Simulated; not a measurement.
Input (B3LYP-D3(BJ)/def2-TZVP):

Input:
```yaml
crystal:
  periodic: [false, false, false]
  atoms:
    - {symbol: Ge, position_ang: [1.23499150, 0.03741873, 0.02053667]}
    - {symbol: Te, position_ang: [-1.21185374, 0.02649344, 0.01714925]}
basis:
  gaussian:
    orbitals: def2-TZVP
hamiltonian:
  xc: b3lyp
  dispersion: d3bj
total_charge: -1
magnetization: {spin_polarized: true, initial_magnetization: 1}
relax: {f_tol: 0.002, max_steps: 150}
```

End of the output:

```
mean field -63816.98919209 eV, -2345.2310961004 hartree, gradient 5.7e-5 eV, S^2 0.754452; 0 other end points of the search recorded, 0 dependent functions left out
the calculation of the forces begins
reference -63816.98936121 eV, -2345.2311023154 hartree; 29, 28 occupied and 69, 70 virtual orbitals, 853 factors
relax step   4: F+E_penalty+E_count = -63817.09881429 eV  Δ(F+E_penalty+E_count) = -1.241e-5 eV  max|allowed force component| = 1.860e-4 eV/Å  Δτ_max = 0.0007 Å  (29 SCF iters, accepted)
integrals: 0.04 GiB planned
853 factors; integrals over basis functions are off by at most 2.3e-4 eV
mean field: 0.61 GiB planned
mean field evaluation 64: about -63816.9892 eV, gradient 7.6e-4 eV
mean field -63816.98919209 eV, -2345.2310961004 hartree, gradient 5.7e-5 eV, S^2 0.754452; 4 other end points of the search recorded, 0 dependent functions left out
the calculation of the forces begins
reference -63816.98936121 eV, -2345.2311023154 hartree; 29, 28 occupied and 69, 70 virtual orbitals, 853 factors
Total energy: -63817.09898341 eV, -2345.2351308571 hartree
Atom 0 at     1.259545     0.037528     0.020571 Å, force    -0.000186    -0.000001    -0.000000 eV/Å
Atom 1 at    -1.236407     0.026384     0.017115 Å, force     0.000186     0.000001     0.000000 eV/Å
Dipole moment:     0.038652     0.000173     0.000054 e Å
```
